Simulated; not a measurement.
Program: an electronic-structure code.

The input (input.yaml):

```yaml
accuracy: low
crystal:
  lattice:
    - [8.848493, 0.0, 0.0]
    - [0.0, 8.848493, 0.0]
    - [0.0, 0.0, 8.848493]
  atoms:
    - { symbol: S, position: [0.89386874, 0.49746515, 1.09383242] }
    - { symbol: C, position: [0.88324057, 0.45313882, 0.92001113] }
    - { symbol: S, position: [0.92468053, 0.42111156, 0.75434708] }
    - { symbol: S, position: [0.54339276, 0.68053658, 0.8377971] }
    - { symbol: C, position: [0.42113477, 0.58470367, 0.75451095] }
    - { symbol: S, position: [0.31053179, 0.47580574, 0.67523829] }
    - { symbol: S, position: [0.46543756, 0.3551094, 0.23641795] }
    - { symbol: C, position: [0.51351571, 0.25431711, 0.09793086] }
    - { symbol: S, position: [0.58187354, 0.18169013, -0.04547174] }
    - { symbol: S, position: [0.03953506, 0.75738224, 0.46036212] }
    - { symbol: C, position: [-0.03345943, 0.86379427, 0.33068354] }
    - { symbol: S, position: [-0.10881549, 0.96033364, 0.20281286] }
    - { symbol: S, position: [0.67196338, -0.01243211, 0.61546219] }
    - { symbol: C, position: [0.59245019, -0.04865933, 0.46583937] }
    - { symbol: S, position: [0.52281564, -0.07502457, 0.31212916] }
    - { symbol: O, position: [0.26687946, 0.71126164, 0.08139085] }
    - { symbol: C, position: [0.29027652, 0.64636655, 0.19333131] }
    - { symbol: H, position: [0.38365434, 0.67984065, 0.2809645] }
    - { symbol: H, position: [0.22955782, 0.54917859, 0.23993352] }
    - { symbol: O, position: [-0.02478131, 0.91926235, 0.87288001] }
    - { symbol: C, position: [0.006045, 0.789464, 0.84172146] }
    - { symbol: H, position: [0.10937832, 0.73382773, 0.84882956] }
    - { symbol: H, position: [-0.08204366, 0.71985658, 0.7860241] }
    - { symbol: O, position: [0.97777701, 0.25937057, 0.50365444] }
    - { symbol: C, position: [0.89700551, 0.25636826, 0.39561643] }
    - { symbol: H, position: [0.94378547, 0.3012625, 0.288188] }
    - { symbol: H, position: [0.77895324, 0.20897553, 0.39552718] }
    - { symbol: O, position: [0.3072871, -0.06155258, 0.62744668] }
    - { symbol: C, position: [0.24061956, 0.04721976, 0.58010555] }
    - { symbol: H, position: [0.13848367, 0.09655048, 0.63549021] }
    - { symbol: H, position: [0.26601293, 0.10328598, 0.47608868] }
    - { symbol: O, position: [0.10611456, 0.2012666, 0.09545955] }
    - { symbol: C, position: [0.18348658, 0.20762248, -0.01603209] }
    - { symbol: H, position: [0.22874132, 0.31425858, -0.05800647] }
    - { symbol: H, position: [0.20912998, 0.09820156, -0.08411038] }
    - { symbol: O, position: [0.64506513, 0.55217949, 0.50466934] }
    - { symbol: C, position: [0.73488441, 0.58295159, 0.40443061] }
    - { symbol: H, position: [0.71044742, 0.66881137, 0.31633843] }
    - { symbol: H, position: [0.84693188, 0.5263266, 0.39871337] }
basis:
  ecutwfc: 420.0
kpoints:
  mp_grid: { grid: [1, 1, 1] }
hamiltonian:
  xc: pbe
scf:
  occupations: { method: fermi_dirac, width: 0.02 }
  lower_state_search: "off"
  max_iter: 68
md:
  timestep: 50.0
  n_steps: 25
  ensemble: nve
  temperature: 300.0
  initial_velocities: maxwell_boltzmann
  seed: 459005
```

Launched with:

```bash
$ dft run input.yaml --threads 1 --pin off --max-ram 3072MiB --backend cpu --events-out ev --progress --plain --runs-dir out
```

**Question.** What happens when this is run, and what is wrong with the input?

**Answer.** The time step is many times too long. The program accepted the input, but its numbers aren't properties of this system. The run was cut off at its time limit.

```
md step     0: t =     0.00 fs  T =   300.0 K  F+E_penalty+E_count = -15362.79634131 eV  E_kin = 1.473564 eV  conserved = -15361.32277732 eV  (11 SCF iters)
md step     1: t =    50.00 fs  T = 719671066.1 K  F+E_penalty+E_count = -14379.10067242 eV  E_kin = 3534937.886715 eV  conserved = 3520558.78604239 eV  (23 SCF iters)
```

Cost: the PBE dynamics run behind this (39 atoms in its input) was stopped at its time limit after 4.2 min of wall time on one thread of AMD EPYC 9R45 (Zen 5), with a peak memory of 0.65 GiB. The host was shared with other jobs. The program was a development build.
